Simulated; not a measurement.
The structure below was handed to an optimiser as a first guess. GeH4, multiplicity 3.

```xyz
5

Ge     0.0149    -0.0148    -0.0180
H     -0.6085    -0.8573    -1.0898
H      0.5687    -0.8543     1.1380
H     -1.0626     0.9018     0.5532
H      1.0875     0.8245    -0.5834
```
Charge 0, spin multiplicity 3.

Level of theory: r2SCAN/def2-TZVP, unrestricted.

After 21 energy evaluations the energy has fallen by 101.9 kcal/mol and it ends as separated GeH3 + H (closest contact H3···H4 4.3 Å), SMILES [GeH3].[H]. Against the intended bonding: No longer counted as bonds: Ge1–H3 (1.53 → 4.58 Å). The end point (C1): not converged to a minimum (a soft mode at 29i cm⁻¹ is left).

Final geometry:
```xyz
5

Ge    -0.4355     0.6443    -0.9056
H     -0.6967    -0.8109    -1.3173
H      1.2282    -1.7594     2.6222
H     -1.1642     0.9938     0.3991
H      1.0682     0.9321    -0.7984
```

At this level the state lies 86.8 kcal/mol above the end found at multiplicity 1. At the end point <S²> = 2.00. Which piece holds the spin is not read from the run. Distances between the pieces and their soft modes are only loosely converged. Bonds are judged by distance (1.2 times the sum of covalent radii, 1.32 for bridging hydrogen, 1.5 where pieces are held stiffly; atoms across a flat four-ring of two O, N, S or halogen bridges, and doubly bridged s-block atoms, are not joined).
